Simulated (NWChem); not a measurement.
```json
[
 {"": "A", "SMILES": "[AsH2][SnH3]", "formula": "SnAsH5", "geometry optimised at": "PBE0/def2-SVP"},
 {"": "B", "SMILES": "Br[Te]C", "formula": "CH3BrTe", "geometry optimised at": "PBE0/def2-SVP"},
 {"": "C", "SMILES": "[CH3][Be][OH]", "formula": "CH4BeO", "geometry optimised at": "PBE0/def2-SVP"},
 {"": "D", "SMILES": "[F][Zn][CH3]", "formula": "CH3FZn", "geometry optimised at": "PBE0/def2-SVP"}
]
```

### Question
Rank by dipole moment, lowest first, as NWChem gives it at M06/def2-SVP; def2 core potentials past Kr. Flexible species stand in one conformer each, which need not be the lowest.

### Answer
A (0.40 D), C (1.26 D), B (2.37 D), D (2.68 D)
